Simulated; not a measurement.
Born–Oppenheimer molecular dynamics of C₂H₇BClN (12 atoms, charge 0, multiplicity 1). It starts from a relaxed structure.

Computed with RKS B3LYP-D4/STO-3G.

```json
{"ensemble": "NVT, Langevin thermostat", "time step": "2.5 fs", "steps asked": "120", "set temperature": "400 K", "friction": "0.02 /fs", "seed": "651603"}
```

First frame:

```xyz
12
Properties=species:S:1:pos:R:3
C -1.465 0.600 0.764
C -0.027 0.602 0.177
Cl 1.159 1.277 1.476
B 0.589 -0.829 -0.169
N 1.385 -0.983 -1.290
H -1.769 1.612 1.073
H -2.167 0.242 -0.008
H -1.528 -0.073 1.632
H 0.040 1.333 -0.652
H 0.389 -1.748 0.527
H 1.853 -1.876 -1.548
H 1.619 -0.212 -1.950
```

(1) What does the run give?

(2) What happens to the structure?

(3) How do temperature and energy run in time?

Answers

(1) The run went to its last step.

```yaml
steps_done: 120
time_covered: 300 fs
mean_temperature_over_the_second_half: 628 K
spread_of_the_potential_energy_over_the_second_half: 34.7 meV per atom
mean_potential_energy_of_the_second_half_above_the_start: 1123.8 meV per atom
```

The temperature shot up to 8500 K, far beyond the bath's, so the integration failed: the time step of 2.5 fs is too long for the fastest motions that this run met, and the later frames carry no physical meaning.

(2) Parted: C2–B4 1.60 → 2.67 Å, N5–H11 1.04 → 12.44 Å, N5–H12 1.04 → 25.69 Å. Joined: C2–N5 2.58 → 1.45 Å. It ends as C2H5BClN + H + H. Pairs count as bonded within 1.25 times the sum of covalent radii (0.12 Å more for H–H). This is one draw of velocities; another would differ in detail.

(3) 
| time (fs) | T (K) | potential energy less start (eV) |
| --- | --- | --- |
| 0.0 | 367 | 0.000 |
| 25.0 | 244 | 0.798 |
| 50.0 | 4986 | 10.853 |
| 75.0 | 2842 | 15.653 |
| 100.0 | 1474 | 15.810 |
| 125.0 | 1033 | 15.360 |
| 150.0 | 800 | 14.905 |
| 175.0 | 1207 | 13.744 |
| 200.0 | 585 | 13.468 |
| 225.0 | 524 | 13.119 |
| 250.0 | 444 | 13.281 |
| 275.0 | 316 | 13.240 |
| 300.0 | 460 | 13.283 |

Time of the run: 3.6 min on 1 CPU thread of a shared host.
